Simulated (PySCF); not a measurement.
C₅H₁₀AlGeNO.
Geometry (PBE0-D3(BJ)/def2-SVP, Å), atoms numbered from 1 in this order:
```
atom  x, y, z in Å
Al1    2.880    0.965    0.229
N2     1.241   -0.259    0.066
C3     1.371   -1.564   -0.181
C4     0.254   -2.388   -0.291
C5    -1.012   -1.842   -0.142
C6    -1.145   -0.469    0.118
O7    -2.368    0.039    0.259
Ge8   -2.779    1.777    0.600
C9     0.029    0.285    0.213
H10    2.590    2.010   -0.961
H11    4.046   -0.122    0.009
H12    2.661    1.548    1.713
H13    2.392   -1.935   -0.288
H14    0.383   -3.453   -0.492
H15   -1.916   -2.449   -0.219
H16   -2.136    2.149    1.944
H17   -2.226    2.620   -0.557
H18   -4.305    1.735    0.648
H19    0.008    1.361    0.415
```

Level: PBE0/pcSseg-1 in PySCF, non-relativistic, on one gas-phase PBE0-D3(BJ)/def2-SVP geometry that isn't relaxed in the solvent. The solvent is an IEF-PCM continuum (van der Waals radii × 1.2). Specific hydrogen bonds and non-electrostatic terms are outside this model. Spin–orbit coupling is left out although an atom past zinc is present.

```
run  E − E(gas) (kcal/mol)  HOMO (eV)  HOMO–LUMO gap (eV)  dipole (D)
gas                   0.00      -7.01                5.05        7.04
  P                 -10.86      -7.35                5.70        8.26
  Q                  -9.37      -7.38                5.70        8.11
```

Question: The runs were made in dichloromethane and water. Which run belongs to which solvent?

Answer: P = water, Q = dichloromethane. The dielectric constants are 8.93 (dichloromethane), 78.36 (water), and the energy falls further as ε rises. In this model the ground state sees the solvent through ε alone.

Question: How constant is the ratio of the lowering to (ε − 1)/(2ε + 1)?

Answer: 
```csv
solvent,(ε − 1)/(2ε + 1),E − E(gas) (kcal/mol),ratio (kcal/mol),polarisation term (kcal/mol)
dichloromethane,0.420,-9.37,-22.3,-10.44
water,0.490,-10.86,-22.1,-12.30
```

The ratio changes by -0.6 % in size from dichloromethane to water. The polarisation term is half the interaction of the solute with the induced surface charges.

Time: 98 s; peak memory 1.4 GiB. Hardware: one thread of an Arm Neoverse N1, shared host. This is the whole shielding run at PBE0/pcSseg-1 in water, SCF included.
